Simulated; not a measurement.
A made-up structure of CH5BOSi, closed shell:

| atom | x (Å) | y (Å) | z (Å) |
| --- | --- | --- | --- |
| C1 | -0.4572 | 0.7502 | -0.9926 |
| B2 | 0.0690 | 0.0480 | -0.0909 |
| O3 | 1.3522 | -0.2779 | 0.0581 |
| Si4 | 0.1746 | -0.8359 | 1.1919 |
| H5 | 0.4066 | 1.0307 | -1.6465 |
| H6 | -0.9757 | 1.6476 | -0.4710 |
| H7 | -1.2632 | 0.0983 | -1.5131 |
| H8 | 0.1579 | -2.3061 | 1.0061 |
| H9 | 0.5358 | -0.1549 | 2.4580 |

It is relaxed with PBE-D4/def2-SVP and then PBE0-D4/def2-TZVP. Atoms count as bonded within 1.22 times the sum of their covalent radii (H–H: 0.88 Å). The end point is not checked to be a true minimum.

(1) Does its bonding change? (Judge from chemistry; the calculation decides.)

Results:

(1) By the calculation: No: no bond forms or breaks.

Where it ends: The first stage lowers the energy by 4.61 eV in 7 steps. It ends as CH₅BOSi ([CH3][B]1[O][SiH2]1):
```tsv
atom	x (Å)	y (Å)	z (Å)
C1	-0.5357	0.9278	-1.2344
B2	0.0572	0.0585	-0.1026
O3	1.3015	-0.3609	0.1918
Si4	0.2852	-1.0284	1.4489
H5	0.2283	1.2632	-1.9400
H6	-1.0396	1.8027	-0.8129
H7	-1.3021	0.3680	-1.7785
H8	0.3258	-2.5115	1.4420
H9	0.6793	-0.5195	2.7856
```

Labels in which every atom is bracketed show which atoms are joined, not bond orders.

For scale, one of the runs: PBE0-D4/def2-TZVP relaxation, 160 basis functions, launched by `dft run in.yaml --threads 2 --pin off --events-out ev --progress --plain --max-ram 4352MiB`. The run took about 25 s on 2 CPU threads of an Arm Neoverse V1 (shared host).
